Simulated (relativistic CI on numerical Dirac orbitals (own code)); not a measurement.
**Ac LVI: computed level list**

Computed by Dirac-Coulomb-Breit CI, KLI orbitals optimised for each configuration, model QED, unscaled Slater integrals (own radial code, finite nucleus).

Configurations in the expansion (outside the closed core [Ar] 3d10): 4s2 4p4, 4s 4p5, 4s2 4p3 4d, 4p6, 4s2 4p3 4f, 4s 4p4 4d, 4s 4p4 4f, 4s2 4p2 4d 4f, 4p5 4d, 4s 4p3 4d2, 4p5 4f, 4s 4p3 4f2, 4p4 4d 4f, 4s2 4p3 5s, 4s2 4p2 4f 5s, 4s2 4p3 5p, 4p5 5s, 4s 4p3 4d 5s, 4s2 4p3 5d, 4s 4p4 5s, 4s2 4p3 5f, 4s 4p4 5p, 4s2 4p3 5g, 4p4 4f 5s, 4s 4p4 5d, 4s 4p4 5f, 4s2 4p3 6s, 4s2 4p2 4d2, 4s2 4p 4d3, 4s2 4p 4d2 4f, 4s 4p2 4d3, 4s 4p2 4d2 4f, 4s2 4p 4d2 5s, 4s2 4p2 4f2, 4s2 4p 4d 4f2, 4s2 4p 4f3, 4s 4p2 4d 4f2, 4s 4p2 4f3, 4s2 4p 4f2 5s, 4s2 4p2 5s2, 4s2 4p 4d 5s2, 4s2 4p 4f 5s2, 4s 4p2 4d 5s2, 4s 4p2 4f 5s2. Double excitations out of closed p, d and f shells are left out; levels of such configurations are missing from the list, as are those of other unlisted configurations, and high levels can miss mixing partners. These lack a partner that the ground configuration has and come out too high: 4s2 4p3 5p, 4s2 4p3 5d, 4s 4p4 5s, 4s2 4p3 5f, 4s 4p4 5p.

The lowest level is 4s2 4p4 3P_2, with 68 % of that term; Hund's rules for 4s2 4p4 give 3P with J = 2, in agreement.

```tsv
No.	Configuration	Term	J	E (eV)	%	Next component (%)	jj configuration (%)
1	4s2 4p4	3P	2	0.000	68	32 1D	4p3/2^2 (99)
2	4s2 4p4	1S	0	11.845	64	35 3P	4p3/2^2 (99)
3	4s2 4p3 4d	3D°	2	207.643	32	30 3F°	4p3/2 4d3/2 (99)
4	4s2 4p3 4d	3P°	0	211.638	63	26 5D°	4p3/2 4d3/2 (99)
5	4s2 4p3 4d	3D°	1	212.604	33	28 3P°	4p3/2 4d3/2 (99)
6	4s2 4p3 4d	3F°	3	213.075	28	21 3G°	4p3/2 4d3/2 (98)
7	4s2 4p4	3P	1	252.746	99		4p1/2 4p3/2^3 (99)
8	4s2 4p4	1D	2	258.493	67	32 3P	4p1/2 4p3/2^3 (99)
9	4s2 4p3 4d	3F°	4	262.547	50	25 5D°	4p3/2 4d5/2 (99)
10	4s2 4p3 4d	3D°	2	267.833	34	29 3P°	4p3/2 4d5/2 (97)
11	4s2 4p3 4d	3D°	3	281.956	43	20 1F°	4p3/2 4d5/2 (96)
12	4s2 4p3 4d	3D°	1	287.114	35	29 3P°	4p3/2 4d5/2 (98)
13	4s 4p5	3P°	2	397.344	92	3 4s2 4p3 4d 3P°	4s 4p3/2^3 (92)
14	4s 4p5	1P°	1	414.133	52	34 3P°	4s 4p3/2^3 (85)
15	4s2 4p2 4d2	3F	2	422.006	40	23 5G	4p1/2^2 4d3/2^2 (99)
16	4s2 4p2 4d2	3P	0	434.831	58	27 5D	4p1/2^2 4d3/2^2 (98)
17	4s2 4p3 4d	3F°	2	454.254	44	29 5D°	4p1/2 4p3/2^2 4d3/2 (98)
18	4s2 4p3 4d	3D°	1	454.448	44	42 5D°	4p1/2 4p3/2^2 4d3/2 (97)
19	4s2 4p3 4d	5D°	0	455.232	54	25 1S°	4p1/2 4p3/2^2 4d3/2 (98)
20	4s2 4p3 4d	3G°	3	459.460	34	29 3F°	4p1/2 4p3/2^2 4d3/2 (97)
21	4s2 4p3 4d	3G°	4	464.511	50	37 1G°	4p1/2 4p3/2^2 4d3/2 (99)
22	4s2 4p3 4d	3F°	2	472.103	67	22 1D°	4p1/2 4p3/2^2 4d3/2 (97)
23	4s2 4p2 4d2	3F	3	480.988	30	21 5G	4p1/2^2 4d3/2 4d5/2 (93)
24	4s2 4p3 4d	3D°	3	483.966	40	24 1F°	4p1/2 4p3/2^2 4d3/2 (96)
25	4s2 4p2 4d2	1G	4	484.572	21	19 3F	4p1/2^2 4d3/2 4d5/2 (81)
26	4s2 4p3 4d	3P°	2	485.968	32	30 3D°	4p1/2 4p3/2^2 4d3/2 (93)
27	4s2 4p2 4d2	3P	2	486.500	21	18 3F	4p1/2^2 4d3/2 4d5/2 (93)
28	4s2 4p3 4d	3S°	1	488.064	37	35 3P°	4p1/2 4p3/2^2 4d3/2 (91)
29	4s2 4p2 4d2	3P	1	489.872	37	33 5D	4p1/2^2 4d3/2 4d5/2 (98)
30	4s2 4p3 4d	3D°	1	497.312	45	35 1P°	4p1/2 4p3/2^2 4d3/2 (93)
31	4s2 4p3 4f	3G	3	506.142	30	30 3F	4p3/2 4f5/2 (91)
32	4s2 4p3 4d	3D°	3	507.162	53	25 5D°	4p1/2 4p3/2^2 4d5/2 (99)
33	4s2 4p3 4d	5D°	4	507.384	53	21 3G°	4p1/2 4p3/2^2 4d5/2 (99)
34	4s2 4p3 4f	3F	2	510.707	37	22 3D	4p3/2 4f5/2 (93)
35	4s2 4p3 4f	3D	1	513.181	56	25 5F	4p3/2 4f5/2 (97)
36	4s2 4p3 4d	3F°	4	515.109	70	27 1G°	4p1/2 4p3/2^2 4d5/2 (99)
37	4s2 4p3 4f	3G	4	515.779	26	24 3F	4p3/2 4f5/2 (57)
38	4s2 4p4	3P	0	515.813	64	35 1S	4p3/2^4 (98)
39	4s2 4p3 4d	3G°	5	517.203	99		4p1/2 4p3/2^2 4d5/2 (99)
40	4s2 4p3 4d	3D°	1	517.802	44	27 1P°	4p1/2 4p3/2^2 4d5/2 (96)
41	4s2 4p3 4d	1S°	0	518.678	52	45 3P°	4p1/2 4p3/2^2 4d5/2 (97)
42	4s2 4p3 4f	3D	3	526.210	33	32 3F	4p3/2 4f7/2 (97)
43	4s2 4p3 4f	3F	4	526.364	27	20 1G	4p3/2 4f7/2 (47)
44	4s2 4p3 4f	3G	5	526.375	50	25 5F	4p3/2 4f7/2 (99)
45	4s2 4p3 4d	3D°	2	527.687	42	41 3P°	4p1/2 4p3/2^2 4d5/2 (99)
```

Energies count from the lowest computed level; ° marks odd parity. Filled j subshells are mostly left out of the jj labels.

The mean weight of the leading LS term, summed over parents, in these 45 levels is 48 %, and that of the leading jj configuration (from the same eigenvectors) 94 %, so jj coupling describes them better and the LS labels are nominal.

At this charge energies of transitions that change n are usually good to better than 1 %, and those within a shell (Δn = 0) to a few per cent.

LS names give the leading component of a level, which can be under half, so a name can repeat, a term be missing and a line seem to break the LS rules.

Time and hardware: the run behind this took 16 s of wall time on one thread of Intel Xeon 6975P-C (Granite Rapids). The host was shared, so the time is rough.
